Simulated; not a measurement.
Results of a calculation; reference values are marked as such.
Ds0.25+, configuration [Rn] 5f14 6d8.75 7s1 (fractional occupations, a model configuration).

Code: a radial shooting solver on a logarithmic mesh with Libxc functionals. Model: scalar-relativistic Kohn-Sham, PBEsol, spin-unpolarised, spherical densities, point nucleus.

Energy parts (hartree):
total: -44791.4973
kinetic: 59320.0107
electron-nucleus: -119481.2051
Hartree: 16020.7577
exchange-correlation: -651.0607

Orbitals (lengths in bohr, moments of r in powers of bohr; <r^-3> diverges for s and p1/2; r(max) is where P^2 peaks):
orbital  occ.  eigenvalue (hartree)  <r^-3>   <1/r>    r(max)       <r^4>
1s          2             -6768.386       -   182.7  0.005467   6.835e-08
2s          2             -1365.822       -   42.96   0.03531   8.438e-06
2p          6             -1031.922  106700   30.60   0.03265  0.00001010
3s          2             -363.7935       -   15.30    0.1021   0.0003009
3p          6             -274.6726   27860   11.96    0.1106   0.0004424
3d         10             -219.9869    2503   10.80   0.09152   0.0003553
4s          2             -102.6413       -   6.672    0.2266    0.005654
4p          6             -73.86488    8018   5.422    0.2532    0.009149
4d         10             -53.05080   677.6   4.857    0.2559     0.01114
4f         14             -33.42081   158.8   4.502    0.2159     0.01027
5s          2             -26.00860       -   3.145    0.4528     0.08321
5p          6             -16.50631    2257   2.568    0.5187      0.1528
5d         10              -9.00341   166.8   2.186    0.5716      0.2676
5f         14              -2.13061   27.24   1.729    0.6399      0.7539
6s          2              -4.48012       -   1.406    0.9069       1.551
6p          6              -2.02385   422.3   1.067     1.109       4.229
6d       8.75              -0.29159   15.31  0.6812     1.491       35.16
7s          1              -0.37287       -  0.4913     2.193       89.73

The highest occupied level is 6d at -7.935 eV. The density falls to 0.001 e/bohr^3 at r = 4.33 bohr.

Timing: the run behind this took 0.21 s of wall time on one thread (processor not recorded).
